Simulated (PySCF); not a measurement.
Cost against size for one kind of job: PySCF, PBE0-D3(BJ)/def2-SVP geometry optimisation, gas phase; work: geometry optimisation from a GFN2-xTB start. Hardware: one thread of an Arm Neoverse V1, on a shared host. The host was shared with other jobs, so the times are rough.

```
     species (SMILES)  atoms  electrons  basis functions  SCF cycles  gradient evaluations  wall time
            [NH2][Na]      4         20               39          33                     5          ?
         O=S(=O)(F)Cl      5         58               78          48                     7       14 s
   [Cl][In]([Cl])[Cl]      4        100               80          25                     4       12 s
            CC[BH2-]N     13         34              101          25                     4          ?
          CC(C)[SiH3]     14         42              110          26                     5       21 s
[CH3][In]([CH3])[PH2]     12         84              112          97                    15          ?
 C=C[P+](C)(C)[AlH3-]     18         64              152          68                    10       87 s
```

Problem. Estimate the withheld figures.

Solution. `[NH2][Na]`: 2.0 s; `CC[BH2-]N`: 12 s; `[CH3][In]([CH3])[PH2]`: 91 s.

Problem. With all rows, how does the wall time grow with the number of basis functions N?

Solution. A straight line through log(time) against log(N) has slope 2.8 between N = 39 and 152, and the rows scatter about it by a factor of about 1.8 (standard error of the fit). This is a fit to these rows, whose iteration counts differ, not the method's formal scaling.
